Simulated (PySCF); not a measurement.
Species: C7H9O (doublet state).
Atom-mapped SMILES: `[CH2:1][CH2:2][CH2:3][C:4](=[O:5])[CH:6]=[C:7]=[CH2:8]` (hydrogens: H9, H10 on C1; H11, H12 on C2; H13, H14 on C3; H15 on C6; H16, H17 on C8)

Geometry (GFN2-xTB, Å), atoms numbered from 1 in this order:
```xyz
17
C7H9O angstrom
C      2.5082    1.3454   -0.4124
C      1.9626    0.3190    0.4873
C      0.4653    0.0873    0.2763
C     -0.0693   -1.0372    1.1365
O      0.6315   -1.7207    1.8464
C     -1.5269   -1.2623    1.0506
C     -2.3298   -0.5996    0.2652
C     -3.1071    0.0649   -0.5224
H      3.3958    1.8853   -0.1499
H      2.0863    1.4970   -1.3867
H      2.4726   -0.6473    0.3349
H      2.1521    0.5864    1.5313
H      0.2652   -0.1645   -0.7684
H     -0.0948    0.9973    0.5027
H     -1.9083   -2.0463    1.6917
H     -3.5967    0.9714   -0.2054
H     -3.3137   -0.2641   -1.5280
```

The hyperfine couplings belong to this conformer and change with its torsions.

Method used: PySCF 2.14.0, UKS B3LYP, pcH-1 on C H O, non-relativistic, mean-field spin-orbit, GIAO. Isolated species at its GFN2-xTB geometry (one conformer only). A GFN2-xTB geometry isn't a minimum of the functional, and hyperfine couplings can be far from their values at a DFT geometry. No stability test was run, so a lower SCF solution isn't excluded.

What is the g tensor, term by term?

| Δg (ppm) | 1 | 2 | 3 |
| --- | --- | --- | --- |
| relativistic mass correction | -135 | -135 | -135 |
| gauge correction | 5 | 36 | 17 |
| orbital Zeeman/spin–orbit | -24 | 553 | 762 |
| total | -153 | 453 | 644 |

So g = 2.00217, 2.00277, 2.00296 and g_iso = 2.00263; the tensor is rhombic: the two nearest values differ by 24 % of g3 − g1. Axes: g2 points within 8° of the C1–C2 bond.

What are the electron Larmor frequencies g μB B/h along the three axes at 350 mT?

9.8080, 9.8110, 9.8119 GHz for g1, g2 and g3, a range of 3.9 MHz.

How much does each term add to the isotropic shift?

The orbital-Zeeman/spin–orbit term 430, the mass correction -135 and the gauge correction 19 ppm, for a total of 315 ppm. The orbital-Zeeman/spin–orbit term is the largest in size. The mass correction is the same along every axis, so the anisotropy comes from the other two: their spans along these axes are 30 (gauge) and 786 ppm (orbital Zeeman/spin–orbit).

At 9.495 GHz, how far is the centre of the isotropic spectrum from where a free electron (g = 2.002319) resonates?

B = hν/(g μB) with μB/h = 13.99624 MHz/mT gives 338.81 mT for the free electron and 338.75 mT at g_iso, 0.05 mT lower.

In a frozen sample, at which fields do the three g values resonate at 9.5, 34, 94 and 263 GHz (hyperfine left aside), and which band first spreads them over more than twice a line width of 1.0 mT?

```json
{"band": "X", "GHz": "9.5", "B(g3) mT": "338.87", "B(g2) mT": "338.91", "B(g1) mT": "339.01", "spread mT": "0.13"}
{"band": "Q", "GHz": "34.0", "B(g3) mT": "1212.81", "B(g2) mT": "1212.93", "B(g1) mT": "1213.30", "spread mT": "0.48"}
{"band": "W", "GHz": "94.0", "B(g3) mT": "3353.08", "B(g2) mT": "3353.39", "B(g1) mT": "3354.41", "spread mT": "1.34"}
{"band": "J", "GHz": "263.0", "B(g3) mT": "9381.48", "B(g2) mT": "9382.37", "B(g1) mT": "9385.21", "spread mT": "3.74"}
```

The spread grows in proportion to the frequency. J band is the first where it exceeds 2.0 mT.

The Mulliken spin populations are largest on C1 (+1.08), C2 (-0.09) and H11 (+0.06). No atom but C1 exceeds +0.15. The angles at C1 add up to 359.7°, so it is planar; its axial dipolar tensor and the negative couplings of its protons fit spin in a p orbital normal to that plane.

The HOMO–LUMO gaps are 3.89 eV among the α and 5.33 eV among the β orbitals.

Hardware: one thread, Arm Neoverse V1 (aarch64), on a shared host. Cost: 75 s of wall time (with the writing of density and orbital grids), 0.98 GiB resident at most.
